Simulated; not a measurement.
Reactions of C2H9FN2Si (`CC[Si](N)(N)F`).

Program: an electronic-structure code. Geometries: PBE0-D4/def2-TZVP. ΔE: electronic, gas phase. CBS: MP2 limit from def2 TZ/QZ plus the TZ coupled-cluster correction, frozen cores. This one scheme is used for every species. Double bonds are as drawn, so ΔE can hold a change between cis and trans. def2 core potentials past Kr. For In outer-core shells are correlated without core-valence functions, which leaves a few kJ/mol of doubt a bond. Each species was taken in one conformer, which may not be the lowest.

Question: Order these by ΔE at CCSD(T)/CBS, lowest first. (Best estimate.)
A. `CC[Si](N)(N)F` + HCl → `CCCl` + `N[SiH](N)F`
B. `CC[Si](N)(N)F` + `FC/C=C/[SiH3]` → `N[Si](N)(F)CF` + `CC/C=C/[SiH3]`
C. `CC[Si](N)(N)F` + `C=CCCO` → `C=C[Si](N)(N)F` + `CCCCO`
D. `CC[Si](N)(N)F` + `[OH][Al]([F])[F]` → `N[SiH](N)F` + `CC[O][Al]([F])[F]`
E. `CC[Si](N)(N)F` + `C[N](C)[In]([SH])[Cl]` → `N[Si](N)(F)Cl` + `C[CH2][In]([SH])[N](C)C`

Answer: C (-0.3 kJ/mol), B (+17.3 kJ/mol), E (+29.5 kJ/mol), A (+53.5 kJ/mol), D (+86.1 kJ/mol).

Largest T1 diagnostic: 0.014, for `C[N](C)[In]([SH])[Cl]`.

Wall times of runs on species here: PBE0-D4/def2-TZVP vibrational analysis (9 runs), 1.5 s to 5.9 min each. They ran on 2 to 4 threads of various AMD EPYC, Arm Neoverse and Intel Xeon processors (where recorded). Some shared hosts; development build.
